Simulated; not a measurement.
Basis-set extrapolation for `[CH3][AlH-]([CH3])[PH3+]` (PBE0-D4/def2-TZVP geometry, frozen core). Multiplicity 1, RHF reference.

|  | def2-TZVPP | def2-QZVPP |
| --- | --- | --- |
| HF | -664.263250 | -664.284678 |
| MP2 correlation | -0.625453 | -0.666886 |
| CCSD(T) correlation | -0.718641 | not run |

Energies in hartree. Use E(X) = E(∞) + A·exp(−7.88·√X) for Hartree–Fock and E(X) = E(∞) + B·X^(−2.97) for correlation, with X = 3 and 4, and add CCSD(T) minus MP2 of the smaller set to the MP2 limit.

Q: What is the CCSD(T) energy at the basis-set limit?

A: HF limit: -664.284678 + (-0.021428) × 0.13774 = -664.28763. MP2 limit: -0.666886 + (-0.041433) × 0.74074 = -0.69758. Higher-order term: -0.718641 − (-0.625453) = -0.09319. Total: -665.07840 hartree, 2.63 eV below CCSD(T)/def2-TZVPP.

Wall times of runs on this molecule (14 atoms): PBE0-D4/def2-TZVPP single point, 3.4 s; PBE0-D4/def2-TZVP vibrational analysis, 3 min. They ran on 4 threads of Arm Neoverse V1. The hosts were shared with other jobs. The program was a development build.
